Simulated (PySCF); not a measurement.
Isomers of C5H9F3P2. Method: PBE0-D3(BJ)/def2-SVP geometry optimisation, gas phase (PySCF 2.14.0). One conformer each; no zero-point energy, no entropy. No frequencies were run at this level. Point groups hold within 0.08 Å.

Question: Order them by energy at this level, lowest first, and give relative energies in kcal/mol.
A. `[CH3:1][P:2]([CH2:3][CH2:4][PH2:5])[C:6]([F:7])=[C:8]([F:9])[F:10]` with C1–P2–C3–C4 66°, P2–C3–C4–P5 58°, C3–C4–P5–H 43° and -51°, C1–P2–C6–F7 50°
B. `[F:1][C:2]([F:3])([F:4])[P:5]([CH2:6][PH2:7])[CH:8]1[CH2:9][CH2:10]1` with C2–P5–C6–P7 170°, P5–C6–P7–H -53° and 41°, C2–P5–C8–C9 154°

Answer: B (0.0), A (16.2).

As drawn, the lower has a three-membered ring, which the higher lacks; the higher has a C=C bond outside aromatic rings, which the lower lacks.

```tsv
SMILES	E (Eh)	E rel (kcal/mol)	dipole (D)	point group	A, B, C (MHz)
FC(F)(F)P(CP)C1CC1	-1176.81622	0.0	2.00	C1	1172, 754.1, 522.0
CP(CCP)C(F)=C(F)F	-1176.79047	16.2	1.02	C1	1822, 432.5, 403.0
```

How do the relative energies change in single points at PBE0/pcSseg-1 (no added dispersion term) on the same geometries?

```csv
SMILES,PBE0-D3(BJ)/def2-SVP (kcal/mol),PBE0/pcSseg-1 (kcal/mol),shift
FC(F)(F)P(CP)C1CC1,0.0,0.0,0.0
CP(CCP)C(F)=C(F)F,16.2,15.7,-0.5
```

Each column counts from its own lowest isomer. The order is unchanged; the largest shift is 0.5 kcal/mol.

Wall times with 19 atoms in the input: PBE0/pcSseg-1 NMR shielding (2 runs), 36 to 69 s each; PBE0-D3(BJ)/def2-SVP geometry optimisation (2 runs), 2.2 to 7.9 min each. They ran on one thread of Arm Neoverse V1 or Intel Xeon 6975P-C. The times give a sense of scale, and aren't a controlled comparison. The hosts were shared with other jobs, which can slow a run.
